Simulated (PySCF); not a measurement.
C2H10OSi3, SMILES O=C[Si@H]([SiH3])C[SiH3].

Geometry: B3LYP-D3(BJ)/def2-SVP. The structure was generated by enumeration; whether it is a known compound was not checked. Other conformers were not sampled.

Two levels are set side by side: PBE/def2-TZVP (PySCF) and HF/def2-TZVP (PySCF). Same geometry, gas phase. Differences are taken from unrounded values.

```tsv
quantity	HF
orbital gap (eV)	12.53
highest occupied level (eV)	-10.37
lowest empty level (eV)	2.16
dipole moment (D)	2.02
```

Problem. What does PBE give, and how far is it from HF? (The exact figures need the calculation; the answer reports its results.)

Solution. 
```csv
quantity,PBE,PBE minus HF
orbital gap (eV),2.77,-9.76
highest occupied level (eV),-5.60,4.77
lowest empty level (eV),-2.83,-4.99
dipole moment (D),1.38,-0.64
```

PBE's occupied levels lie high since its potential decays too fast outside the molecule; exact exchange lowers them and widens the gap. Differences between two approximate levels are no errors against the true value.

Rough cost on one machine, each run with all the roots and properties that it gave: HF against PBE about 1/6.
